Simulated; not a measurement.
Consider the redistribution: `[F][GeH2][F]` + `CC(C)[O][Zn][O]C(C)C` → `CC(C)[O][GeH2][F]` + `CC(C)[O][Zn][F]`.

Program: an electronic-structure code. Geometries: PBE0-D4/def2-TZVP. ΔE: electronic, gas phase. CBS: MP2 limit from def2 TZ/QZ plus the TZ coupled-cluster correction, frozen cores. DFT in def2-TZVPP. B3LYP here is the variant with VWN-RPA as its local correlation; programs differ in this. For Ge outer-core shells are correlated without core-valence functions, which leaves a few kJ/mol of doubt a bond. Scalar relativity is left out up to krypton. One conformer a species, not always the lowest.

```json
{"level": "PBE-D4", "ΔE (kJ/mol)": "-5.2", "difference from CCSD(T)/CBS": "8.6"}
{"level": "r2SCAN-D4", "ΔE (kJ/mol)": "-4.0", "difference from CCSD(T)/CBS": "9.8"}
{"level": "PBE0-D4", "ΔE (kJ/mol)": "-7.1", "difference from CCSD(T)/CBS": "6.7"}
{"level": "B3LYP-D4", "ΔE (kJ/mol)": "-8.3", "difference from CCSD(T)/CBS": "5.5"}
{"level": "ωB97X-V", "ΔE (kJ/mol)": "-9.4", "difference from CCSD(T)/CBS": "4.4"}
{"level": "ωB97M-V", "ΔE (kJ/mol)": "-8.2", "difference from CCSD(T)/CBS": "5.6"}
{"level": "B2PLYP", "ΔE (kJ/mol)": "-8.7", "difference from CCSD(T)/CBS": "5.1"}
{"level": "PBE", "ΔE (kJ/mol)": "-5.9", "difference from CCSD(T)/CBS": "7.9"}
{"level": "r2SCAN", "ΔE (kJ/mol)": "-4.8", "difference from CCSD(T)/CBS": "9.0"}
{"level": "PBE0", "ΔE (kJ/mol)": "-7.8", "difference from CCSD(T)/CBS": "6.0"}
{"level": "B3LYP", "ΔE (kJ/mol)": "-9.0", "difference from CCSD(T)/CBS": "4.8"}
{"level": "HF/def2-TZVPP", "ΔE (kJ/mol)": "-16.3", "difference from CCSD(T)/CBS": "-2.5"}
{"level": "MP2/def2-TZVPP", "ΔE (kJ/mol)": "-7.4", "difference from CCSD(T)/CBS": "6.4"}
{"level": "SCS-MP2/def2-TZVPP", "ΔE (kJ/mol)": "-9.1", "difference from CCSD(T)/CBS": "4.7"}
{"level": "CCSD/def2-TZVPP", "ΔE (kJ/mol)": "-10.1", "difference from CCSD(T)/CBS": "3.7"}
{"level": "CCSD(T)/def2-TZVPP", "ΔE (kJ/mol)": "-7.9", "difference from CCSD(T)/CBS": "5.9"}
{"level": "HF/def2-QZVPP", "ΔE (kJ/mol)": "-18.2", "difference from CCSD(T)/CBS": "-4.4"}
{"level": "MP2/def2-QZVPP", "ΔE (kJ/mol)": "-11.5", "difference from CCSD(T)/CBS": "2.3"}
{"level": "SCS-MP2/def2-QZVPP", "ΔE (kJ/mol)": "-12.8", "difference from CCSD(T)/CBS": "1.0"}
{"level": "HF/CBS(def2)", "ΔE (kJ/mol)": "-18.5", "difference from CCSD(T)/CBS": "-4.7"}
{"level": "MP2/CBS(def2)", "ΔE (kJ/mol)": "-13.3", "difference from CCSD(T)/CBS": "0.5"}
{"level": "CCSD/CBS(def2)", "ΔE (kJ/mol)": "-16.0", "difference from CCSD(T)/CBS": "-2.2"}
{"level": "CCSD(T)/CBS", "ΔE (kJ/mol)": "-13.8", "difference from CCSD(T)/CBS": "0"}
```

Largest T1 diagnostic among the species: 0.016.

In def2-TZVPP, CCSD(T) changes the Hartree–Fock value by +8.3 kJ/mol (the triples alone add +2.2 kJ/mol) and MP2 by +8.9 kJ/mol.

Wall times of runs on species here (5 to 23 atoms): MP2/def2-QZVPP single point (2 runs), 7 to 7.6 s each on 2 threads, plus one NVIDIA H100 GPU for one of the runs; r2SCAN-D4/def2-TZVPP single point (4 runs), 2.7 to 18 s each on 2 to 4 threads, plus one NVIDIA H100 GPU for 2 of the runs; CCSD(T)/def2-TZVPP single point (2 runs), 8 to 9.5 s each on 2 threads, plus one NVIDIA H100 GPU for one of the runs; PBE0-D4/def2-TZVPP single point (4 runs), 1.6 to 14 s each on 2 to 4 threads, plus one NVIDIA H100 GPU for 2 of the runs; wB97M-V/def2-TZVPP single point (4 runs), 4.6 to 54 s each on 2 to 4 threads, plus one NVIDIA H100 GPU for 2 of the runs; PBE0-D4/def2-TZVP vibrational analysis (2 runs), 23 s to 1.8 min each on 2 threads, plus one NVIDIA H100 GPU for one of the runs. The processor was AMD EPYC 7R13 (where recorded). Some hosts and some GPUs were shared with other jobs. The program was a development build.
